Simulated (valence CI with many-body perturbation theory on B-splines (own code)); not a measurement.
## E1 line list for Bh LXXVI

Calculated by configuration interaction combined with many-body perturbation theory (CI+MBPT): four valence electrons over a frozen Dirac-Fock core [Ar] 3d10, a basis of 11 s, 11 p, 10 d, 8 f, 5 g, 2 h functions for each j, with the one-electron correlation potential Σ1 (screened to all orders), the two-electron term Σ2, the three-electron term Σ3, Breit, model QED; selected single and double excitations, second order for the rest, scaled by the run's own slope (own B-spline code, finite nucleus).

No measured spectrum was set against this ion. As an estimate, large intervals hold to a few tenths of a per cent, small ones and those within an open d or f shell to about a per cent. Among the levels kept, up to 570 cm⁻¹ of a level comes from second order outside the variational space, and about a tenth of that is noise between levels of different J, which matters for small intervals.

Lines 1 to 50 of 571 in falling wavelength, among levels below 20379 × 10³ cm⁻¹, chosen from the strongest by gf and those to the six lowest levels. Wavelengths and rates use the calculated energies. Electric multipoles are in the length gauge, E1 and E2 with the static RPA response of the core. Weak lines are less certain than strong ones. Lines between different terms over intervals too small for the method are left out, as are lines whose strength nearly cancels. Where a level lies close to another of its J and parity, the split of strength between their lines is uncertain. The highest levels of a list are the least certain.

Levels are named by their leading jj configuration (3d3/2^4 stands for four electrons in 3d with j = 3/2), which in mixed levels can hold well under half, so a name can repeat and another be missing. Letters in brackets count levels of one name in rising energy.

```csv
λ vac (Å),Upper,Lower,A (s⁻¹),S (a.u.) with core polarisation,S without
76.89,(4s 4p1/2 4d3/2^2) J=3,(4s^2 4d3/2^2) J=2,2.81e+10,4.42e-02,4.64e-02
72.29,(4s 4p1/2^2 4d3/2) J=2,(4s^2 4p1/2 4d3/2) J=1,3.02e+10,2.82e-02,2.96e-02
72.03,(4s 4p1/2 4p3/2 4d3/2) J=4,(4s^2 4p3/2 4d3/2) J=3,3.41e+10,5.66e-02,5.95e-02
71.58,(4s 4p1/2 4d3/2 4d5/2) J=5,(4s^2 4d3/2 4d5/2) J=4,3.76e+10,7.48e-02,7.86e-02
69.84,(4s 4p1/2 4p3/2 4f5/2) J=5,(4s^2 4p3/2 4f5/2) J=4,4.14e+10,7.66e-02,8.04e-02
67.43,(4s 4p1/2 4d5/2^2) J=5,(4s^2 4d5/2^2) J=4,4.95e+10,8.24e-02,8.65e-02
67.00,(4s 4p1/2 4p3/2 4f7/2) J=6,(4s^2 4p3/2 4f7/2) J=5,5.73e+10,1.11e-01,1.16e-01
66.79,(4s 4p1/2 4d3/2 4d5/2) J=3 [b],(4s^2 4d3/2 4d5/2) J=3,3.07e+10,3.16e-02,3.32e-02
66.56,(4s 4p1/2 4p3/2 4d5/2) J=5,(4s^2 4p3/2 4d5/2) J=4,4.61e+10,7.38e-02,7.76e-02
66.16,(4s 4p1/2 4p3/2 4f7/2) J=5 [b],(4s^2 4p3/2 4f7/2) J=4,4.97e+10,7.82e-02,8.21e-02
65.93,(4s 4p1/2 4d5/2^2) J=3 [a],(4s^2 4d5/2^2) J=2,5.31e+10,5.26e-02,5.52e-02
65.67,(4s 4p1/2 4p3/2 4f7/2) J=4 [b],(4s^2 4p3/2 4f7/2) J=3,3.88e+10,4.88e-02,5.12e-02
65.66,(4s 4p1/2^2 4p3/2) J=2,(4s^2 4p1/2 4p3/2) J=2,4.03e+10,2.82e-02,2.96e-02
65.65,(4s 4p1/2 4p3/2 4f5/2) J=4 [a],(4s^2 4d3/2 4d5/2) J=4,2.04e+10,2.57e-02,2.70e-02
65.46,(4s 4p1/2 4p3/2^2) J=3,(4s^2 4p3/2^2) J=2,4.97e+10,4.81e-02,5.06e-02
65.35,(4s 4p1/2 4p3/2 4d5/2) J=4 [c],(4s^2 4p3/2 4d5/2) J=3,3.45e+10,4.28e-02,4.49e-02
65.17,(4s 4p1/2^2 4f5/2) J=3,(4s^2 4p1/2 4f5/2) J=2,5.53e+10,5.29e-02,5.55e-02
65.11,(4p1/2^2 4p3/2 4d5/2) J=4,(4s 4p1/2 4p3/2 4d5/2) J=3 [c],3.34e+10,4.10e-02,4.31e-02
64.92,(4s 4p1/2^2 4d5/2) J=3,(4s^2 4p1/2 4d5/2) J=3,4.06e+10,3.84e-02,4.03e-02
64.74,(4p1/2^2 4p3/2 4d5/2) J=3,(4s 4p1/2 4p3/2 4d5/2) J=2 [d],3.68e+10,3.45e-02,3.62e-02
64.45,(4s 4p1/2 4p3/2 4f5/2) J=3 [c],(4s^2 4p3/2 4f5/2) J=3,3.44e+10,3.18e-02,3.34e-02
64.23,(4s 4p1/2 4p3/2 4f5/2) J=4 [c],(4s^2 4p3/2 4f5/2) J=4,4.90e+10,5.77e-02,6.05e-02
64.16,(4s 4p1/2 4p3/2 4f7/2) J=3 [b],(4s^2 4p3/2 4f7/2) J=3,3.97e+10,3.62e-02,3.80e-02
64.16,(4s 4p1/2^2 4d5/2) J=3,(4s^2 4p1/2 4d5/2) J=2,5.56e+10,5.07e-02,5.32e-02
64.12,(4s 4p1/2 4p3/2 4d5/2) J=3 [b],(4s^2 4p3/2 4d5/2) J=2,3.68e+10,3.35e-02,3.52e-02
63.94,(4s 4p1/2 4d3/2^2) J=2 [b],(4s^2 4d3/2^2) J=2,4.26e+10,2.75e-02,2.88e-02
63.80,(4s 4p1/2^2 4f7/2) J=4,(4s^2 4p1/2 4f7/2) J=4,4.60e+10,5.31e-02,5.57e-02
63.79,(4s 4p1/2 4p3/2 4d3/2) J=3 [c],(4s^2 4p3/2 4d3/2) J=3,6.08e+10,5.45e-02,5.72e-02
63.79,(4p1/2^2 4p3/2 4d5/2) J=3,(4s 4p1/2 4p3/2 4d5/2) J=3 [d],4.33e+10,3.88e-02,4.08e-02
63.75,(4s 4p1/2 4p3/2 4f5/2) J=3 [d],(4s^2 4p3/2 4f5/2) J=2,3.63e+10,3.25e-02,3.41e-02
63.58,(4s 4p1/2^2 4f7/2) J=4,(4s^2 4p1/2 4f7/2) J=3,8.04e+10,9.18e-02,9.62e-02
63.42,(4s 4p1/2^2 4p3/2) J=2,(4s^2 4p1/2 4p3/2) J=1,4.47e+10,2.81e-02,2.96e-02
63.21,(4s 4p1/2 4d5/2^2) J=2 [b],(4s^2 4d5/2^2) J=2,5.67e+10,3.54e-02,3.71e-02
62.79,(4p1/2^2 4p3/2 4d5/2) J=4,(4s 4p1/2 4p3/2 4d5/2) J=4 [b],2.84e+10,3.12e-02,3.28e-02
62.79,(4p1/2^2 4p3/2 4d3/2) J=2,(4s 4p1/2 4p3/2 4d3/2) J=2 [b],4.80e+10,2.93e-02,3.08e-02
62.73,(4s 4p1/2^2 4d3/2) J=1,(4s^2 4p1/2 4d3/2) J=2,9.00e+10,3.29e-02,3.45e-02
62.65,(4p1/2^2 4p3/2 4d3/2) J=1,(4s 4p1/2 4p3/2 4d3/2) J=1 [c],6.98e+10,2.54e-02,2.67e-02
62.65,(4s 4p1/2 4p3/2 4d5/2) J=2 [c],(4s^2 4p3/2 4d5/2) J=1,5.73e+10,3.48e-02,3.65e-02
62.60,(4s 4p1/2^2 4f5/2) J=3,(4s^2 4p1/2 4f5/2) J=3,3.62e+10,3.07e-02,3.22e-02
62.52,(4s 4p1/2^2 4f5/2) J=2,(4s^2 4p1/2 4f5/2) J=3,8.79e+10,5.30e-02,5.56e-02
62.28,(4p1/2^2 4p3/2 4d3/2) J=3,(4s 4p1/2 4p3/2 4d3/2) J=3 [c],7.45e+10,6.22e-02,6.53e-02
62.25,(4s 4p1/2 4d5/2^2) J=4 [b],(4s^2 4d5/2^2) J=4,5.01e+10,5.37e-02,5.64e-02
62.12,(4s 4p1/2 4p3/2 4d5/2) J=2 [b],(4s^2 4p3/2 4d5/2) J=2,4.88e+10,2.89e-02,3.03e-02
61.81,(4s 4p1/2 4d5/2^2) J=3 [b],(4s^2 4d5/2^2) J=4,5.23e+10,4.27e-02,4.48e-02
61.68,(4s 4p1/2^2 4f7/2) J=3,(4s^2 4p1/2 4f7/2) J=4,9.22e+10,7.47e-02,7.84e-02
61.10,(4s 4p1/2 4p3/2 4f7/2) J=3 [d],(4s^2 4p3/2 4f7/2) J=2,7.90e+10,6.23e-02,6.52e-02
60.97,(4p1/2^2 4p3/2 4d5/2) J=1,(4s 4p1/2 4p3/2 4d5/2) J=2 [c],1.03e+11,3.44e-02,3.62e-02
60.73,(4p1/2^2 4p3/2 4d5/2) J=2,(4s 4p1/2 4p3/2 4d5/2) J=2 [b],6.33e+10,3.50e-02,3.68e-02
60.59,(4s 4p1/2^2 4d5/2) J=2,(4s^2 4p1/2 4d5/2) J=3,9.87e+10,5.42e-02,5.68e-02
60.54,(4s 4p1/2^2 4d3/2) J=2,(4s^2 4p1/2 4d3/2) J=2,6.60e+10,3.61e-02,3.79e-02
```

The run behind this took 2.6 min on one thread of Arm Neoverse V1. The host was shared, so the time is rough.
